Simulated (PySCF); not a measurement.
Input of a run (PBE0-D3(BJ)/def2-SVP geometry optimisation, gas phase, def2 core potentials past Kr (PySCF 2.14.0)), started from GFN2-xTB:
```
{"job": {"xc": "PBE0", "basis": "def2-SVP", "d3": "d3bj", "grid": 1, "maxiter": 40, "kind": "geom"}, "charge": -2, "multiplicity": 2}
Ag    -1.170220    -1.182620     0.009140
S      1.260450    -1.112310     0.021570
C      1.546770     0.619710     0.001250
C      0.601140     1.555410    -0.007340
S     -1.127900     1.250250    -0.007720
H      2.595420     0.866150    -0.003240
H      0.835500     2.606970    -0.019300
F     -3.371080    -1.211420     0.037690
F     -1.170090    -3.392150    -0.032060
```

Output (energies in Eh, forces in Eh/bohr):
```
step   0  E = -1219.40439609  max force = 0.027134
step   1  E = -1219.41191205  max force = 0.009025
step   2  E = -1219.41251604  max force = 0.002708
step   3  E = -1219.41262123  max force = 0.000679
step   4  E = -1219.41263417  max force = 0.000414
optimisation converged
```

Problem. Summarise the run.

Solution. The energy falls by 5.2 kcal/mol over 5 energy and gradient evaluations, the largest force component goes from 0.0271 to 4.1e-04 Eh/bohr, and the atoms move by 0.056 Å rms after alignment. The bond that changes most is Ag1–F9 (ends: silver bonded to 2 F and 2 S; fluorine bonded to Ag), which shortens by 0.133 Å. Bonds longer at the end by more than 0.005 Å: 5 of 9; shorter: 4. Among the angles that change most is C3–C4–H7, from 122.1° to 117.8°. The energy never rose by more than 1e-6 Eh on the way. The first step brought 91 % of the lowering.

Problem. What are the final bond lengths?

Solution. Ag1–S2 2.494 Å, Ag1–S5 2.496 Å, Ag1–F8 2.076 Å, Ag1–F9 2.077 Å, S2–C3 1.747 Å, C3–C4 1.356 Å, C3–H6 1.103 Å, C4–S5 1.747 Å, C4–H7 1.103 Å. Numbering counts from 1 in the input's order; the species is `[F][Ag-2]1([F])[S]C=C[S]1` ([Ag(edt)F2]2-) [radical].

The run used 133 basis functions and 44 SCF cycles in all.

Not checked by PBE0-D3(BJ)/def2-SVP frequencies. ⟨S²⟩ = 0.755 (exact for a doublet: 0.75). Whether so highly charged an anion holds all its electrons in the gas phase wasn't checked; a finite basis holds them in any case. No counter-ion or solvent screens the charge of this multiply charged ion. The geometry's basis has no diffuse functions, a weakness for an anion.

For an open-shell metal species like this, the optimisation's SCF solution wasn't tested for stability and no frequencies at its level were run, so a lower state or another shape may exist.

The PBE0-D3(BJ)/def2-SVP geometry optimisation behind this (9 atoms in its input) took 49 s on one thread (processor not recorded).
